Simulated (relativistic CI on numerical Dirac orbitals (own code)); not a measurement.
Calculated at this level of theory: Dirac-Coulomb-Breit CI, orbitals from a KLI potential per configuration, QED by a radiative potential, unscaled Slater integrals (own radial code, finite nucleus).

The strongest absorption lines from the ground level of an ion, among the configurations computed and to levels below about 46000 eV (vacuum wavelength in nm, gf): 0.02810 (0.37), 0.03451 (0.43), 0.03453 (0.77), 0.03453 (1.4), 0.03799 (0.57), 0.03875 (0.39), 0.05128 (2.1), 0.09416 (1.3).

Q: Which ion is it?
A. Fl105+
B. Cm89+
C. Fl109+
D. Fl107+

A: D. Fl107+ has 7 electrons and the ground level 2s²2p³ ²P°3/2; the strongest line goes to 2s²2p²3d ²D5/2. The pattern of lines fixes the number of electrons, and along that sequence the line energies rise steadily with the charge (about as its square where n changes within one kind of shell, about linearly where n is kept but much faster in heavy ions where fine structure, which grows about as Z⁴, sets the gap, and irregularly where shells cross), which fixes Z. Configurations outside the model, such as inner-shell arrays, can give stronger lines. At this charge energies of transitions that change n are usually good to better than 1 %, and those within a shell (Δn = 0) to a few per cent.

LS names give the leading component of a level, which can be under half, so a name can repeat, a term be missing and a line seem to break the LS rules.

The run behind this took 0.7 s of wall time on one thread (processor not recorded).
